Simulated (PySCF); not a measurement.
Start geometry of `N[SiH2]C#CCF` from a GFN2-xTB structure with every atom displaced at random (by about 0.01 Å) (Å):
```
atom  x, y, z in Å
N1     2.7194    0.1297    0.4443
Si2    1.5590   -0.9176   -0.2948
C3    -0.2255   -0.3473   -0.1835
C4    -1.3068    0.0515   -0.0871
C5    -2.6975    0.5458    0.0349
F6    -2.7241    1.7606    0.7185
H7     2.7122    0.2471    1.4433
H8     2.8821    1.0597    0.0126
H9     1.6699   -2.1722    0.4534
H10    1.9123   -0.9723   -1.7012
H11   -3.1499    0.7310   -0.9320
H12   -3.3114   -0.1444    0.6268
```

Question: What comes out of this run: PBE0-D3(BJ)/def2-SVP geometry optimisation, gas phase (PySCF)?

Answer: 
```
atom  x, y, z in Å
N1     2.736    0.136    0.361
Si2    1.549   -0.910   -0.330
C3    -0.192   -0.315   -0.158
C4    -1.327    0.107   -0.016
C5    -2.691    0.596    0.144
F6    -2.737    1.772    0.846
H7     2.775    0.230    1.371
H8     2.906    1.034   -0.080
H9     1.633   -2.232    0.353
H10    1.832   -1.040   -1.787
H11   -3.148    0.756   -0.848
H12   -3.295   -0.159    0.678
```

The energy falls by 0.334 eV over 10 energy and gradient evaluations, the largest force component goes from 0.1571 to 4.0e-04 Eh/bohr, and the atoms move by 0.048 Å rms after alignment. The bond that changes most is C3≡C4 (both ends alkyne carbon), which lengthens by 0.063 Å. Bonds longer at the end by more than 0.005 Å: 6 of 11; shorter: 4. Among the angles that change most is H9–Si2–H10, from 116.4° to 111.1°. Rotational constants go from 8183, 970.6, 886.3 to 8327, 958.6, 877.7 MHz. The orientation of the end geometry is arbitrary; only internal coordinates are fixed.

The run used 118 basis functions and 68 SCF cycles in all.

No PBE0-D3(BJ)/def2-SVP frequencies stand behind this structure, so it isn't proved a minimum. The numbers are those of one conformer.

The PBE0-D3(BJ)/def2-SVP geometry optimisation behind this (12 atoms in its input) needed 44 s of wall time on one thread of Arm Neoverse V2, with a peak memory of 0.5 GiB. The host was shared, so the time is rough.
